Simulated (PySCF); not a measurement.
## Magnetic susceptibility: SMILES CSc1ccnnn1, C$_{4}$H$_{5}$N$_{3}$S

Geometry (Å), atoms numbered from 1 in this order:
```xyz
13

C    -2.5194   -0.1920    0.4263
S    -1.4899   -0.0857   -1.0619
C     0.0799    0.1025   -0.3398
C     1.2333    0.2278   -1.1264
C     2.4047    0.3692   -0.4116
N     2.4080    0.3830    0.9228
N     1.3060    0.2628    1.5695
N     0.1625    0.1252    0.9915
H    -3.5424   -0.3133    0.0856
H    -2.4064    0.7213    1.0007
H    -2.2013   -1.0451    1.0161
H     1.1910    0.2123   -2.2031
H     3.3695    0.4752   -0.8875
```

Computed with GIAO HF/3-21G magnetisability, rotational g tensor and spin-rotation constants, non-relativistic, gas phase (PySCF). Geometry: GFN2-xTB.

Task: What are the magnetisability and the molar susceptibility?

Result: Isotropic -1231 × 10⁻³⁰ J/T², or -74.2 × 10⁻⁶ cm³/mol; principal values -1973, -905, -817 × 10⁻³⁰ J/T², anisotropy 1114 × 10⁻³⁰ J/T² (root of half the summed squared differences of the principal values). The susceptibility is in cgs units.

Task: Split it along the inertial axes a, b, c into diamagnetic and paramagnetic parts about the centre of mass, with the quadrupole moment.

Result: 
```
axis  χ (10⁻⁶ cm³/mol)  diamagnetic (10⁻⁶ cm³/mol)  paramagnetic (10⁻⁶ cm³/mol)  summed x² of all electrons (Å²)  quadrupole Θ (D Å)
   a             -49.3                      -369.0                        319.7                            223.7               +0.74
   b             -54.3                     -1004.9                        950.6                             73.8               -0.54
   c            -118.8                     -1262.1                       1143.4                             13.2               -0.20
```
Anisotropies 2χaa − χbb − χcc = +74.5 and 2χbb − χaa − χcc = +59.4 × 10⁻⁶ cm³/mol. Θ is traceless in Buckingham's convention.

Task: And the rotational g tensor?

Result: 
```csv
axis,rotational constant (GHz),g,nuclear part,electronic part
a,4.4995,-0.1041,0.5717,-0.6757
b,1.2800,-0.0261,0.5455,-0.5716
c,1.0028,+0.0098,0.5484,-0.5386
```
Asymmetric top; isotopes 12C, 1H, 14N, 32S; no vibrational averaging.

Cost: the PySCF run behind this (13 atoms in its input) took 4.3 s (wall time) on one thread of Arm Neoverse V1, with a peak memory of 0.54 GiB. The host was shared, so the time is rough.
